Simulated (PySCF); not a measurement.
Numbering as in the mapped SMILES `[BH3-:1][PH+:2]([CH3:3])[CH3:4]`. Each H is labelled by its parent atom.

Geometry: PBE0-D3(BJ)/def2-SVP; GIAO shifts from PySCF, gas phase, non-relativistic, averaged over equivalent atoms.

At KT3/pcSseg-2 (291 basis functions, 46 s wall time on 1 thread of an Arm Neoverse V1, shared host):
```csv
atoms,δ (ppm)
B1,-45.7
P2,-32.6
C3/C4,11.0
H(P2),4.93
H(C3)/H(C4),1.22
H(B1),0.84
```

Shifts are taken against calculated references (same method and geometry level): 11B (98.64 ppm) against BF3·OEt2; 31P (321.56 ppm) vs H3PO4; TMS for 13C (181.31 ppm), 1H (31.35 ppm).

Predict the values at HF/pcSseg-2 on the same geometry.

## Answers


```csv
atoms,δ at HF/pcSseg-2,change
B1,-37.8,+7.9
P2,-24.5,+8.1
C3/C4,8.4,-2.6
H(P2),4.36,-0.57
H(C3)/H(C4),1.18,-0.04
H(B1),0.69,-0.15
```

Chemical shifts δ = σref − σ; 11B (σ = 114.51 ppm) vs BF3·OEt2; 31P (σ = 343.96 ppm) against H3PO4; TMS for 13C (σ = 191.47 ppm), 1H (σ = 31.68 ppm), all at this level.

The largest change is at P2 (phosphorus bonded to 2 C, B, H). Cost: 291 basis functions, 19 s wall time on 1 thread of an Arm Neoverse V1, shared host.

Experimental scales use liquid or dissolved standards, which lie at an offset from isolated H3PO4.
